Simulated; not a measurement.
Computed with an electronic-structure code on PBE0-D4/def2-TZVP structures; ΔE is electronic, products minus reactants. CCSD(T)/CBS is the MP2 limit (def2-TZVPP, def2-QZVPP) plus CCSD(T) − MP2 in def2-TZVPP, frozen cores. DFT in def2-TZVPP. Elements past krypton have def2 core potentials. For W outer-core shells are correlated without core-valence functions, which leaves a few kJ/mol of doubt a bond. Each species was taken in one conformer, which may not be the lowest.

Consider the redistribution: `[NH2][W]([NH2])(=[S])=[S]` + `CB(O)F` → `[NH2][W]([OH])(=[S])=[S]` + `CB(N)F`.

(1) Is it downhill or uphill in electronic energy at CCSD(T)/CBS, and by how much? (An estimate is asked.)

(2) What do these levels give: r2SCAN-D4, BHLYP, LC-ωPBE, CCSD(T)/def2-TZVPP, HF/def2-QZVPP, MP2/def2-QZVPP? (An estimate is asked.)

Largest T1 diagnostic among the species: 0.022, so the coupled-cluster value is less sure than usual.

Answers

(1) The program gave: Nearly level: ΔE = -2.0 kJ/mol.

(2) The calculation gave: r2SCAN-D4 -8.8, BHLYP -6.5, LC-ωPBE -9.8, CCSD(T)/def2-TZVPP -1.1, HF/def2-QZVPP -3.4, MP2/def2-QZVPP 0.2 kJ/mol.

At CCSD(T), def2-SVP lies +7.7 kJ/mol from the extrapolated value and def2-TZVPP +0.9 kJ/mol. From BLYP to BHLYP (50 % exact exchange), in def2-TZVPP and without D4, ΔE moves by +4.5 kJ/mol.

Wall-clock times of runs on species here (8 to 9 atoms): LC-wPBE/def2-TZVPP single point (2 runs), 3 to 3.6 s each on 4 threads; CCSD(T)/def2-TZVPP single point (4 runs), 3.1 s to 4.6 min each on 2 to 4 threads, plus one NVIDIA H100 GPU for one of the runs. They ran on various AMD EPYC and Arm Neoverse processors (where recorded). Some hosts and some GPUs were shared, so the times are rough. The program was a development build.
